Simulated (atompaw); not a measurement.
## How hard is this Ga PAW (atompaw) potential?

atompaw 4.2.0.5 input, output lines left out:

```
Ga 31
GGA-PBE scalarrelativistic loggrid 1500 logderivrange -13 5 451
4 4 3 0 0 0
4 1 0
0 0 0
c
c
v
v
c
v
v
v
3
1.50 1.15 1.10 1.45
n
n
y
-1.65
n
y
0.1
y
-0.05
n
custom rrkj vanderbiltortho besselshape
bessel
1.15
1.50
0.80
1.50
1.50
1.05
1.50
1.50
```

The pseudo-atom Hamiltonian at the reference potential is diagonalised in spherical Bessel functions j_l(qr) that vanish at 20 bohr, with q² up to the cutoff. All-electron valence levels (Ry): 3s -11.4957, 4s -1.2004, 3p -7.8749, 4p -0.6665, 3d -2.0155.

Question: How do the lowest levels (Ry) of each channel move with the cutoff, and are there ghosts?

Answer:

```json
{"cutoff (Ry)": "8", "s #1": "-3.9898", "s #2": "-1.0263", "p #1": "-0.6547", "p #2": "-0.1740", "p #3": "-0.0514", "d #1": "-0.5402", "d #2": "-0.1293", "f #1": "-0.0489", "Σ f·Δε (mRy)": "73435.4"}
{"cutoff (Ry)": "18", "s #1": "-10.6677", "s #2": "-1.1997", "p #1": "-0.6653", "p #2": "-0.1759", "p #3": "-0.0527", "d #1": "-1.7003", "d #2": "-0.1708", "f #1": "-0.0489", "Σ f·Δε (mRy)": "48068.5"}
{"cutoff (Ry)": "30", "s #1": "-11.4256", "s #2": "-1.2001", "p #1": "-2.0489", "p #2": "-0.6662", "p #3": "-0.1761", "d #1": "-1.9700", "d #2": "-0.1761", "f #1": "-0.0489", "Σ f·Δε (mRy)": "35552.6"}
{"cutoff (Ry)": "50", "s #1": "-11.4945", "s #2": "-1.2004", "p #1": "-6.9053", "p #2": "-0.6665", "p #3": "-0.1763", "d #1": "-2.0151", "d #2": "-0.1779", "f #1": "-0.0489", "Σ f·Δε (mRy)": "5824.9"}
{"cutoff (Ry)": "80", "s #1": "-11.4955", "s #2": "-1.2004", "p #1": "-7.7790", "p #2": "-0.6665", "p #3": "-0.1763", "d #1": "-2.0154", "d #2": "-0.1814", "f #1": "-0.0489", "Σ f·Δε (mRy)": "577.6"}
{"cutoff (Ry)": "120", "s #1": "-11.4956", "s #2": "-1.2004", "p #1": "-7.8724", "p #2": "-0.6665", "p #3": "-0.1763", "d #1": "-2.0155", "d #2": "-0.1837", "f #1": "-0.0489", "Σ f·Δε (mRy)": "15.9"}
{"cutoff (Ry)": "180", "s #1": "-11.4957", "s #2": "-1.2004", "p #1": "-7.8742", "p #2": "-0.6665", "p #3": "-0.1763", "d #1": "-2.0155", "d #2": "-0.1840", "f #1": "-0.0489", "Σ f·Δε (mRy)": "5.3"}
{"cutoff (Ry)": "300", "s #1": "-11.4957", "s #2": "-1.2004", "p #1": "-7.8750", "p #2": "-0.6665", "p #3": "-0.1763", "d #1": "-2.0155", "d #2": "-0.1840", "f #1": "-0.0489", "Σ f·Δε (mRy)": "0.5"}
{"cutoff (Ry)": "400", "s #1": "-11.4957", "s #2": "-1.2004", "p #1": "-7.8750", "p #2": "-0.6665", "p #3": "-0.1763", "d #1": "-2.0155", "d #2": "-0.1840", "f #1": "-0.0489", "Σ f·Δε (mRy)": "0.0"}
```

Result: no extra level below or beside the all-electron valence levels (s, p, d, f tested); 10 mRy is reached at 140 Ry and 1 mRy at 230 Ry.

Cost: the atompaw run behind this needed 4 s (wall time) on one thread (processor not recorded).
